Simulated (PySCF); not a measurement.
Species: C5H8O2.
SMILES with atom numbers: `[CH2:1]=[CH:2][C:3](=[O:4])[O:5][CH2:6][CH3:7]` (hydrogens: H8, H9 on C1; H10 on C2; H11, H12 on C6; H13, H14, H15 on C7)

The geometry is computed with GFN2-xTB (gas phase).

**Question.** Give the optimised bond lengths and angles.

**Answer.** 
```tsv
bond	length (Å)
C1=C2	1.325
C2–C3	1.480
C3=O4	1.206
C3–O5	1.339
O5–C6	1.427
C6–C7	1.517
C1–H8	1.077
C1–H9	1.078
C2–H10	1.079
C6–H11, C6–H12	1.096
C7–H13, C7–H14, C7–H15	1.086
```

Bonds in one row agree within 0.01 Å and their mean is given. A selection of angles:
```tsv
angle	degrees
C2–C1–H8	122.4
C2–C1–H9	120.0
H8–C1–H9	117.6
C1–C2–C3	121.3
C1–C2–H10	123.3
C3–C2–H10	115.5
C2–C3–O4	125.6
C2–C3–O5	110.7
O4–C3–O5	123.7
C3–O5–C6	116.6
O5–C6–C7	108.3
O5–C6–H11	108.8
C7–C6–H11	111.5
H11–C6–H12	107.9
C6–C7–H13	109.7
H13–C7–H14	109.2
```

Dihedral angles: C1–C2–C3–O4 0° (synperiplanar); C2–C3–O5–C6 180° (antiperiplanar); C3–O5–C6–C7 180° (antiperiplanar).

The 7 heavy atoms lie in one plane (0.001 Å rms). The C–C distances run from 1.325 Å (C1=C2, drawn double) to 1.517 Å (C6–C7, drawn single), a spread of 0.192 Å. The C–O distances run from 1.206 Å (C3=O4, drawn double) to 1.427 Å (O5–C6, drawn single), a spread of 0.221 Å. Of the pairs four or more bonds apart, O4···H9 is among the closest relative to their van der Waals radii: 2.59 Å, 95 % of the sum of Bondi's values.

Point group: Cs (tolerance 0.08 Å). No frequency check. The numbers are those of one conformer.

Cost: the B3LYP/pcJ-1 indirect spin-spin coupling run behind this (15 atoms in its input) took 43 s of wall time on one thread (processor not recorded).
